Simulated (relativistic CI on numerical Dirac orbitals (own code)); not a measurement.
Sensitivity of the levels of Ra LXIX to α and to the nuclear radius

Computed by Dirac-Coulomb-Breit CI, separate exchange-only KLI orbitals for each configuration, derivatives by finite differences, unscaled Slater integrals, QED left out (own radial code, finite nucleus).

CI space (outside the closed core [Ne]): 3s²3p⁶3d², 3s²3p⁵3d³, 3s²3p⁴3d⁴, 3s3p⁶3d³, 3s3p⁵3d⁴, 3s²3p⁶3d4s, 3s²3p⁶3d4p, 3s²3p⁶4s². Levels of other configurations are missing.

With x = (α/α₀)² − 1 an excitation energy changes as ω = ω₀ + qx; K = 2q/ω₀ is the relative enhancement. Terms are leading LS components, so labels can repeat. The field-shift factor is F = δν/δ⟨r²⟩ for the transition from the lowest level.

Lowest level 3s²3p⁶3d² ³F2.

```tsv
Level	ω₀ (cm⁻¹)	q (cm⁻¹)	K	F (GHz/fm²)
3s²3p⁶3d² ³P0	245538	31070	0.253	2.45
3s²3p⁶3d² ³F3	1338188	1.41e+06	2.11	75.2
3s²3p⁶3d² ³P2	1442864	1.414e+06	1.96	73.5
3s²3p⁶3d² ¹G4	1479277	1.405e+06	1.9	76.3
3s²3p⁶3d² ³P1	1498388	1.432e+06	1.91	73.7
3s²3p⁶3d² ³F4	2756195	2.818e+06	2.04	150
3s²3p⁵3d³ ³D°2	2833483	246600	0.174	53.4
3s²3p⁶3d² ¹D2	2844902	2.836e+06	1.99	149
3s²3p⁵3d³ ⁵D°1	2898701	275700	0.19	53.8
3s²3p⁵3d³ ³P°0	2927717	261200	0.178	50.6
3s²3p⁵3d³ ³F°3	2937207	236500	0.161	55.7
3s²3p⁶3d² ¹S0	3084297	2.846e+06	1.85	154
3s²3p⁵3d³ ⁵F°3	4072030	1.64e+06	0.805	132
3s²3p⁵3d³ ⁵G°4	4130983	1.633e+06	0.79	136
3s²3p⁵3d³ ⁵S°2	4145485	1.644e+06	0.793	130
3s²3p⁵3d³ ⁵D°2	4180473	1.665e+06	0.796	128
3s²3p⁵3d³ ⁵D°1	4190841	1.655e+06	0.79	121
3s²3p⁵3d³ ³H°6	4210494	1.592e+06	0.756	141
3s²3p⁵3d³ ³G°5	4212376	1.617e+06	0.768	139
3s²3p⁵3d³ ⁵D°0	4217891	1.648e+06	0.781	123
3s²3p⁵3d³ ³G°3	4218778	1.641e+06	0.778	126
3s²3p⁵3d³ ³F°4	4225910	1.629e+06	0.771	126
3s²3p⁵3d³ ³G°4	4290375	1.629e+06	0.759	130
```

At this charge energies of transitions that change n are usually good to better than 1 %, and those within a shell (Δn = 0) to a few per cent.
